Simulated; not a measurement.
Gas-phase electronic energies from the program, PBE0-D4/def2-TZVP geometries. CBS: MP2 limit from def2 TZ/QZ plus the TZ coupled-cluster correction, frozen cores. DFT in def2-TZVPP. def2 core potentials past Kr. For Te outer-core shells are correlated without core-valence functions, which leaves a few kJ/mol of doubt a bond. Scalar relativity is left out up to krypton. One conformer a species, not always the lowest.

Consider the redistribution: `NP[TeH]` + `C#[C][Zn][F]` → `N[PH][Zn][F]` + `C#C[TeH]`.

`NP[TeH]`:

Cartesian coordinates in Å:
```
N 0.308 -0.733 1.077
P 1.083 -0.040 -0.259
Te -0.562 0.259 -2.121
H 0.322 -1.742 1.084
H -0.591 -0.381 1.372
H 0.987 1.307 0.166
H -1.547 1.330 -1.319
```

`C#[C][Zn][F]`:

```xyz
5

C     0.868    0.290    1.310
C     0.212    0.071    0.320
Zn   -0.791   -0.264   -1.193
F    -1.737   -0.580   -2.619
H     1.448    0.484    2.183
```

`N[PH][Zn][F]`:

Cartesian coordinates in Å:
```
N -0.686 -0.871 -0.951
P 0.631 -0.867 0.145
Zn 0.863 1.278 0.882
F 1.090 2.957 1.372
H -0.407 -0.966 -1.914
H -1.451 -0.224 -0.852
H -0.041 -1.308 1.317
```

`C#C[TeH]`:

Cartesian coordinates in Å:
```
C 0.826 -1.083 -0.261
C -0.032 -0.239 -0.197
Te -1.545 1.097 -0.199
H 1.591 -1.823 -0.307
H -0.839 2.047 0.964
```

Question: Is it downhill or uphill in electronic energy at CCSD(T)/CBS, and by how much? (Best estimate.)

Answer: Computed: Uphill: ΔE = +80.4 kJ/mol.

Question: What do these levels give: BLYP-D4, B97M-V, PBE0-D4, r2SCAN0-D4, ωB97X-V, r2SCAN, PBE0, BHLYP, HF/def2-SVP, CCSD(T)/def2-SVP, SCS-MP2/def2-TZVPP, CCSD/CBS(def2)? (Estimate.)

Answer: the program gave: BLYP-D4 74.9, B97M-V 73.1, PBE0-D4 80.4, r2SCAN0-D4 86.6, ωB97X-V 81.5, r2SCAN 82.9, PBE0 79.2, BHLYP 82.7, HF/def2-SVP 93.9, CCSD(T)/def2-SVP 95.7, SCS-MP2/def2-TZVPP 88.4, CCSD/CBS(def2) 79.8 kJ/mol.

Largest T1 diagnostic among the species: 0.017.

From BLYP to BHLYP (50 % exact exchange), in def2-TZVPP and without D4, ΔE moves by +10.6 kJ/mol. Leaving LDA and LC-ωPBE aside and taking each functional with its dispersion term where it has one, the values, not all of them listed here, spread over 13.7 kJ/mol, from B97M-V to PBE-QIDH.

Wall-clock times of runs on species here (5 to 7 atoms): BLYP-D4/def2-TZVPP single point (4 runs), 1.4 to 3 s each; LC-wPBE/def2-TZVPP single point (4 runs), 1.8 to 4.1 s each; r2SCAN0-D4/def2-TZVPP single point (4 runs), 3.4 to 9 s each; wB97X-V/def2-TZVPP single point (4 runs), 5.5 to 13 s each; PBE0-D4/def2-TZVP relaxation (4 runs), 12 s to 2.1 min each; PBE0-D4/def2-TZVP vibrational analysis (4 runs), 47 s to 2.5 min each. They ran on 2 threads of Arm Neoverse V1 or Arm Neoverse V2. The hosts were shared, so the times are rough. The program was a development build.
